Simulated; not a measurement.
The numbers below are computed, except where a source is named.
Species: Ho6+. Configuration: [Kr] 4d9 4f8 5s2 5p6 (not the ground configuration). Level of theory: scalar-relativistic Kohn-Sham, BLYP, spin-polarised, spherical densities, finite nucleus; open shells are filled with parallel spins first (spin-orbit coupling, left out, can overturn this in heavy ions); Fermi nuclear charge, rms radius 5.2022 fm (a radial shooting solver on a logarithmic mesh with Libxc functionals).

Normalised radial functions P(r) = r R(r), r in bohr:

r	4d down	5s up	5p down
0.0009808	0.0000	0.0530	0.0013
0.001124	0.0000	0.0590	0.0016
0.001298	0.0000	0.0661	0.0020
0.001487	0.0000	0.0733	0.0025
0.001703	0.0000	0.0812	0.0032
0.001952	0.0001	0.0897	0.0040
0.002236	0.0001	0.0988	0.0051
0.002562	0.0001	0.1085	0.0064
0.002935	0.0002	0.1186	0.0081
0.003362	0.0003	0.1291	0.0101
0.003883	0.0005	0.1404	0.0129
0.004449	0.0007	0.1509	0.0162
0.005097	0.0010	0.1610	0.0203
0.005839	0.0014	0.1701	0.0253
0.00669	0.0020	0.1779	0.0315
0.007665	0.0029	0.1834	0.0391
0.008781	0.0042	0.1860	0.0484
0.01006	0.0060	0.1847	0.0596
0.01162	0.0088	0.1778	0.0737
0.01331	0.0126	0.1651	0.0895
0.01525	0.0179	0.1450	0.1077
0.01747	0.0254	0.1169	0.1284
0.02002	0.0357	0.0799	0.1512
0.02293	0.0499	0.0342	0.1755
0.02628	0.0691	-0.0196	0.2002
0.0301	0.0948	-0.0793	0.2237
0.03477	0.1309	-0.1454	0.2446
0.03983	0.1752	-0.2049	0.2574
0.04563	0.2311	-0.2549	0.2595
0.05228	0.2997	-0.2871	0.2470
0.0599	0.3811	-0.2931	0.2159
0.06862	0.4738	-0.2651	0.1632
0.07862	0.5737	-0.1988	0.0883
0.09007	0.6735	-0.0947	-0.0064
0.104	0.7665	0.0471	-0.1201
0.1192	0.8267	0.1928	-0.2271
0.1365	0.8417	0.3236	-0.3160
0.1564	0.7928	0.4089	-0.3668
0.1792	0.6646	0.4197	-0.3609
0.2053	0.4494	0.3378	-0.2864
0.2352	0.1522	0.1641	-0.1438
0.2695	-0.2064	-0.0752	0.0497
0.3113	-0.6123	-0.3435	0.2719
0.3566	-0.9705	-0.5420	0.4492
0.4086	-1.2539	-0.6228	0.5462
0.4681	-1.4225	-0.5462	0.5269
0.5363	-1.4568	-0.3116	0.3796
0.6144	-1.3639	0.0388	0.1227
0.7039	-1.1742	0.4315	-0.1994
0.8064	-0.9310	0.7832	-0.5275
0.9314	-0.6649	1.0342	-0.8159
1.067	-0.4421	1.1182	-0.9853
1.222	-0.2673	1.0566	-1.0324
1.401	-0.1455	0.8864	-0.9625
1.605	-0.0705	0.6630	-0.8060
1.838	-0.0299	0.4411	-0.6069
2.106	-0.0109	0.2595	-0.4095
2.413	-0.0034	0.1337	-0.2458
2.787	-0.0008	0.0564	-0.1244
3.193	-0.0002	0.0210	-0.0560
3.658	0.0000	0.0064	-0.0211
4.191	0.0000	0.0016	-0.0065

4d down: eigenvalue -260.33 eV, 1 radial node at r = 0.250 bohr, <r> = 0.585 bohr, 90 % of the charge inside 0.875 bohr. 5s up: eigenvalue -136.48 eV, 4 radial nodes at r = 0.0251, 0.0994, 0.259, 0.606 bohr, <r> = 1.16 bohr, 90 % of the charge inside 1.65 bohr. 5p down: eigenvalue -104.63 eV, 3 radial nodes at r = 0.0893, 0.261, 0.648 bohr, <r> = 1.32 bohr, 90 % of the charge inside 1.89 bohr.

Timing: the run behind this needed 0.21 s of wall time on one thread (processor not recorded).
